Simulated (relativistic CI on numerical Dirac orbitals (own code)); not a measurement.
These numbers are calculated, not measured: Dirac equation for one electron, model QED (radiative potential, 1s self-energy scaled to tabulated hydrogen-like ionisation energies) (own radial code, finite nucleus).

Configuration list: 1s, 2s, 2p, 3s, 3p, 3d, 4s, 4p, 4d, 4f, 5s, 5p, 5d, 5f, 5g, 6s, 6p, 6d. Levels of other configurations are missing.

Outline of the computed level scheme of No CII. Lowest level of each configuration: 1s ²S1/2 at 0 eV; 2p ²P°1/2 at 124485 eV; 2s ²S1/2 at 124640 eV; 3p ²P°1/2 at 150020 eV; 3s ²S1/2 at 150066 eV; 3d ²D3/2 at 152293 eV; 4p ²P°1/2 at 158604 eV; 4s ²S1/2 at 158622 eV; 4d ²D3/2 at 159546 eV.

Some strong electric-dipole decays among the lowest 14 levels: 2p ²P°1/2 → 1s ²S1/2 (7.2e+16 s⁻¹); 2p ²P°3/2 → 1s ²S1/2 (5.7e+16 s⁻¹); 3p ²P°3/2 → 1s ²S1/2 (1.7e+16 s⁻¹); 3p ²P°1/2 → 1s ²S1/2 (1.5e+16 s⁻¹); 3d ²D3/2 → 2p ²P°1/2 (7.3e+15 s⁻¹); 4p ²P°3/2 → 1s ²S1/2 (6.9e+15 s⁻¹); 3d ²D5/2 → 2p ²P°3/2 (6.8e+15 s⁻¹); 4p ²P°1/2 → 1s ²S1/2 (5.4e+15 s⁻¹).

A run of the calculation behind this took 1.5 s on one thread (processor not recorded).
